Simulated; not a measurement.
Problem. Species: No60+. Configuration: [Kr] 4d6. Method: scalar-relativistic Kohn-Sham, PBE, spin-polarised, spherical densities, finite nucleus; open shells are filled with parallel spins first (spin-orbit coupling, left out, can overturn this in heavy ions); Fermi nuclear charge, rms radius 5.9 fm (estimated from 0.836 A^(1/3) + 0.57 fm); computed with a radial shooting solver on a logarithmic mesh with Libxc functionals. Some entries of the table are withheld. Estimate them.

orbital  occ.  eigenvalue (Ry)  r(max) (bohr)
1s up       1        -11271.41       0.006633
1s down     1        -11271.40       0.006633
2s up       1        -2398.005        0.04084
2s down     1        -2397.513        0.04084
2p up       3        -1960.204        0.03612
2p down     3        -1959.761        0.03611
3s up       1        -803.4409         0.1161
3s down     1        -803.1868         0.1161
3p up       3        -683.6105         0.1213
3p down     3        -683.3306         0.1213
3d up       5        -598.2337        0.09953
3d down     5        -597.8040        0.09958
4s up       1        -369.4149         0.2483
4s down     1        -368.2297         0.2482
4p up       3        -326.2060         0.2660
4p down     3        -325.0450         0.2659
4d up       5              (1)         0.2621
4d down     1              (2)         0.2620

Solution. 
(1) 4d up eigenvalue (Ry): -292.3325
(2) 4d down eigenvalue (Ry): -291.1638

Run time: the run behind this took 0.19 s on one thread (processor not recorded).
